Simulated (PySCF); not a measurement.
## From computed data to an observable: refractive index and permittivity of the vapour

In(F)2(Cl)(NH3) (ClF2H3InN), SMILES N.[Cl][In]([F])[F] (of its parts, which are bonded in the computed structure), neutral, multiplicity 1.

Geometry optimised at B3LYP-D3(BJ)/def2-SVP. The structure was generated by enumeration; whether it is a known compound was not checked. The def2 effective core potentials stand for the cores of In; spin–orbit coupling is left out.

PBE/def2-TZVP in PySCF gives a mean static polarisability of 56.3 bohr³ and a dipole moment of 5.94 D. Take an ideal gas at 298.15 K and 0.01 bar, whether or not the substance is that volatile.

### Question
Work out n − 1 in the optical limit and the static ε − 1.

### Answer

Polarisability volume α' = 56.3 × 0.148185 = 8.34 Å³. Number density N = p/kT = 2.43e-7 Å⁻³.
Dilute limit of Lorentz–Lorenz: n − 1 = 2π N α' = 1.3e-5.
Orientation term of Debye: μ²/(3kT) = 8.098 Å³ × μ²(D²) = 285.72 Å³.
ε − 1 = 4π N (α' + μ²/3kT) = 0.00090. Orientation of the dipole supplies 97 % of the static response; it can't follow optical fields. Vibrational polarisation and dispersion are left out.
